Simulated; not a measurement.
Correlation energies from several functionals, in hartree. Species: Am [Rn] 5f7 7s2; Bi [Hg] 6p3; Tb4+ [Xe] 4f7. Method: non-relativistic Kohn-Sham, LDA (Slater exchange, Perdew-Wang correlation), spin-polarised, spherical densities, point nucleus; computed with a radial shooting solver on a logarithmic mesh with Libxc functionals. Every spin shell is full or empty, so the densities are truly spherical. Functionals are evaluated on that one density, not self-consistently.

functional       Am       Bi     Tb4+
PW92        -10.017  -8.6279  -6.2279
PZ          -10.021  -8.6341  -6.2207
Wigner      -5.0438  -4.4171  -3.2334
PBE         -5.9711  -5.0904  -3.5448
LYP         -5.1587  -4.4773  -3.2442
P86         -6.7017  -5.7209  -4.0018
AM05        -9.4712  -8.1364  -5.8393
TPSS        -5.9690  -5.0859  -3.5460
revTPSS     -6.0174  -5.1296  -3.5789
SCAN        -6.0435  -5.1244  -3.5696
r2SCAN      -6.0554  -5.1422  -3.5870

Cost: 3 timed runs behind this took 0.26 to 0.38 s of wall time each, on one thread (processor not recorded).
